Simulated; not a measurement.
The polonium ion Po+ is in [Hg] 6p3. Calculated with a radial shooting solver on a logarithmic mesh with Libxc functionals: scalar-relativistic Kohn-Sham, PBE, spin-polarised, spherical densities, finite nucleus; Fermi nuclear charge, rms radius of each element as measured or else 0.836 A^(1/3) + 0.57 fm. Open shells are filled with parallel spins first. One electron is removed from 6p, 6s, 5d, 5p in turn, with full relaxation. Which removal costs least, and what does each cost?

Answer. 6p 17.762 eV; 6s 28.421 eV; 5d 48.385 eV; 5p 122.60 eV. The 6p electron leaves first.

Run times: 5 timed runs behind this took 0.22 to 0.23 s of wall time each (median 0.23 s), on one thread (processor not recorded).
